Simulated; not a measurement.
A nudged elastic band was laid between two geometries of ClFH2OSi + H2O (9 atoms, charge 0, multiplicity 1).

These are results of an electronic-structure code, RKS B3LYP-D4/def2-SVP, not measurements.

| Property | Result |
| --- | --- |
| movable images | 9 |
| climbing image | yes |
| spring | 5.0 eV/Å² |
| optimiser | quadratic models (default) |
| start path | through a guess of the saddle point |
| force threshold | 0.03 eV/Å |
| iteration limit | 60 |
| end points | relaxed |

First end point:

```xyz
9
Properties=species:S:1:pos:R:3
Si -0.401 0.215 0.112
H -0.141 0.557 1.509
F 0.935 -0.256 -0.688
O -0.980 1.575 -0.610
H -1.272 1.528 -1.528
Cl -1.778 -1.319 -0.146
O 0.956 -2.016 1.459
H 1.558 -1.943 0.704
H 0.295 -2.655 1.156
```

Last end point:

```xyz
9
Properties=species:S:1:pos:R:3
Si -0.527 -0.453 -0.618
H 2.048 -0.594 2.998
F 0.891 -0.073 -1.291
O -1.388 0.909 -0.359
H -1.324 1.618 -1.010
Cl -1.441 -1.743 -1.938
O -0.327 -1.179 0.833
H -0.233 -2.139 0.850
H 1.473 -0.658 2.502
```

Which bonds break or form, and what moves?

Bonds broken: Si1–H2, O7–H9. Bonds formed: Si1–O7, H2–H9. ClFH2OSi + H2O becomes ClFH2O2Si + H2.

Give the energies along the band, and the barrier.

The forces met the threshold. The highest image is number 5 of 0 to 10, 1.54 eV above the first end and 2.18 eV above the last; the last end lies 0.64 eV below the first. Neighbouring images differ by up to 1.9 eV, so the band resolves the path poorly. A vibrational analysis at the climbing image gives one clearly imaginary mode, 1348i cm⁻¹: a first-order saddle point. The orbitals stay closed-shell, which can raise the energy where a bond breaks towards radicals; this wasn't checked here.

```tsv
image	path coordinate (Å)	energy (eV)	Si1–H2 (Å)	O7–H9 (Å)	Si1–O7 (Å)
0	0.00	0.00	1.46	0.97	2.94
1	1.02	0.05	1.46	0.97	2.90
2	2.04	0.10	1.46	0.97	2.92
3	3.05	0.32	1.47	0.97	2.53
4	4.07	0.69	1.49	0.97	2.11
5	5.09	1.54	1.68	1.15	1.82
6	6.15	-0.32	2.52	1.99	1.65
7	7.21	-0.61	3.44	2.60	1.63
8	8.27	-0.62	3.72	2.57	1.63
9	9.32	-0.63	4.04	2.52	1.63
10	10.38	-0.64	4.44	2.51	1.63
```

What is the geometry of the highest image?


```xyz
9
Properties=species:S:1:pos:R:3
Si 0.008 -0.242 -0.072
H 0.699 0.345 1.345
F 1.437 -0.103 -0.824
O -1.055 1.015 -0.028
H -1.728 0.963 -0.722
Cl -0.958 -1.466 -1.527
O -0.007 -1.580 1.162
H 0.183 -2.519 0.983
H 0.593 -0.727 1.651
```

The band took 45 iterations and roughly 23 core-minutes.

Run time: 12 min on 2 threads of AMD EPYC 7R43 64-Core Processor (Zen 3) (shared host), peak memory 0.24 GiB.
